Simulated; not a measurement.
`C[SiH](O)CF` → `CF` + `C[Si]O` at 400 K and 1 bar (silylene formation by 1,1-elimination).

Computed with an electronic-structure code on PBE0-D4/def2-TZVP structures; ΔE is electronic, products minus reactants. CBS: MP2 limit from def2 TZ/QZ plus the TZ coupled-cluster correction, frozen cores. This one scheme is used for every species. Each species was taken in one conformer, which may not be the lowest.

| species | CCSD(T)/CBS energy (Eh) | H − E (kJ/mol) | S (J/(mol·K)) |
| --- | --- | --- | --- |
| `C[SiH](O)CF` | -544.41681 | 271.0 | 395.3 |
| `CF` | -139.63461 | 117.5 | 234.3 |
| `C[Si]O` | -404.71755 | 153.0 | 313.4 |

H − E and S are ideal-gas, rigid-rotor, harmonic terms from PBE0-D4/def2-TZVP, for one conformer and one mirror image of each species. 1 Eh = 2625.50 kJ/mol, R = 8.31446 J/(mol·K).

Question: By hand: ΔE, ΔH, ΔS and ΔG.

Answer: ΔE = (-139.63461) + (-404.71755) − (-544.41681) = 0.06465 Eh = 169.7 kJ/mol. Δ(H − E) = 117.5 + 153.0 − 271.0 = -0.5, so ΔH = 169.2 kJ/mol. ΔS = 234.3 + 313.4 − 395.3 = 152.4 J/(mol·K). ΔG = 169.2 − 400 × (152.4)/1000 = 108.2 kJ/mol.

Question: By hand: the equilibrium constant, and the temperature at which ΔG would vanish if ΔH and ΔS stayed fixed.

Answer: log₁₀ K = −ΔG/(RT ln 10) = -14.1. ΔG = 0 at ΔH/ΔS = 1110 K.

The number of gas molecules changes by +1, which sets the sign of ΔS. A doubt of 5 kJ/mol in ΔE shifts log₁₀ K by 0.7 here. Other conformers and mirror images would add mixing entropy, several J/(mol·K) or more a flexible species. Modes under 60 cm⁻¹, often nearly free rotors, make the harmonic entropy too high. These are equilibria of isolated gas molecules and say nothing of rates. Largest T1 diagnostic: 0.014 (customary marks: 0.02 for closed shells, 0.045 for open ones).

Wall times of runs on species here (5 to 12 atoms): PBE0-D4/def2-TZVP relaxation (3 runs), 4.2 to 34 s each; PBE0-D4/def2-TZVP vibrational analysis (3 runs), 7.5 s to 2.9 min each. They ran on 2 to 4 threads of Intel Xeon Platinum 8259CL (where recorded). Some hosts were shared, and the program was a development build.
